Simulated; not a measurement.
At VII, 79 electrons, occupied as [Xe] 4f14 5d10 6s1.

Calculated with a radial shooting solver on a logarithmic mesh with Libxc functionals: scalar-relativistic Kohn-Sham, BLYP, spin-polarised, spherical densities, finite nucleus; open shells are filled with parallel spins first (spin-orbit coupling, left out, can overturn this in heavy ions); Fermi nuclear charge, rms radius 5.5391 fm.

Energy parts (hartree):
| part | energy |
|---|---|
| total | -22853.1270 |
| kinetic | 26091.1682 |
| electron-nucleus | -57041.3199 |
| Hartree | 8506.9912 |
| exchange-correlation | -409.9665 |

Orbitals (lengths in bohr, moments of r in powers of bohr; <r^-3> diverges for s and p1/2; r(max) is where P^2 peaks; r(90%) holds 90 % of the orbital's charge):
| orbital | occ. | eigenvalue (hartree) | r(max) | r(90%) | <r^4> | <r^-3> |
|---|---|---|---|---|---|---|
| 1s up | 1 | -3525.628 | 0.009303 | 0.0281 | 2.954e-07 | - |
| 1s down | 1 | -3525.626 | 0.009303 | 0.0281 | 2.954e-07 | - |
| 2s up | 1 | -641.3624 | 0.05433 | 0.100 | 0.00004197 | - |
| 2s down | 1 | -641.3615 | 0.05433 | 0.100 | 0.00004197 | - |
| 2p up | 3 | -546.1293 | 0.04555 | 0.0961 | 0.00003568 | 34180 |
| 2p down | 3 | -546.1284 | 0.04555 | 0.0961 | 0.00003568 | 34180 |
| 3s up | 1 | -158.4432 | 0.1533 | 0.243 | 0.001496 | - |
| 3s down | 1 | -158.4421 | 0.1533 | 0.243 | 0.001496 | - |
| 3p up | 3 | -131.4109 | 0.1542 | 0.252 | 0.001698 | 8039 |
| 3p down | 3 | -131.4098 | 0.1542 | 0.252 | 0.001698 | 8039 |
| 3d up | 5 | -105.0315 | 0.1257 | 0.237 | 0.001304 | 952.8 |
| 3d down | 5 | -105.0305 | 0.1257 | 0.237 | 0.001304 | 952.8 |
| 4s up | 1 | -39.28195 | 0.3434 | 0.520 | 0.03184 | - |
| 4s down | 1 | -39.28019 | 0.3434 | 0.520 | 0.03184 | - |
| 4p up | 3 | -30.42400 | 0.3635 | 0.562 | 0.04308 | 2019 |
| 4p down | 3 | -30.42205 | 0.3635 | 0.562 | 0.04307 | 2019 |
| 4d up | 5 | -20.54241 | 0.3683 | 0.603 | 0.05649 | 213.8 |
| 4d down | 5 | -20.54019 | 0.3683 | 0.603 | 0.05648 | 213.8 |
| 4f up | 7 | -9.73118 | 0.3273 | 0.657 | 0.08049 | 45.05 |
| 4f down | 7 | -9.72879 | 0.3273 | 0.656 | 0.08043 | 45.05 |
| 5s up | 1 | -9.40921 | 0.7353 | 1.12 | 0.6826 | - |
| 5s down | 1 | -9.40478 | 0.7354 | 1.12 | 0.6808 | - |
| 5p up | 3 | -6.84344 | 0.8184 | 1.28 | 1.158 | 413.3 |
| 5p down | 3 | -6.83711 | 0.8183 | 1.27 | 1.150 | 414.0 |
| 5d up | 5 | -3.97426 | 0.9601 | 1.61 | 2.884 | 32.23 |
| 5d down | 5 | -3.95955 | 0.9585 | 1.60 | 2.836 | 32.52 |
| 6s up | 1 | -3.01579 | 1.622 | 2.44 | 15.54 | - |
| 6s down | 0 | -2.97723 | 1.620 | 2.45 | 15.77 | - |
| 6p up | 0 | -2.36755 | 1.892 | 2.85 | 28.73 | 78.81 |
| 6p down | 0 | -2.33403 | 1.899 | 2.87 | 29.65 | 77.09 |
| 7s up | 0 | -1.48372 | 3.191 | 4.45 | 176.1 | - |

The highest occupied level is 6s up at -82.064 eV. The density falls to 0.001 e/bohr^3 at r = 2.91 bohr. For comparison, the ionisation energy in NIST's Atomic Spectra Database is 85 eV (theoretical). In exact Kohn-Sham theory the highest level is minus the ionisation energy, but local and semilocal functionals leave it too shallow, through self-interaction and a potential that decays too fast; potentials with the right tail come closer. The electron density at the nucleus is 3.808e+06 e/bohr^3 (large components only). The spin density at the nucleus is 639.4 e/bohr^3 (1s 1.8, 2s 0.6, 3s 0.2, 4s -0.1, 5s -0.7, 6s 637.5).

Cost: the run behind this needed 0.32 s on one thread (processor not recorded).
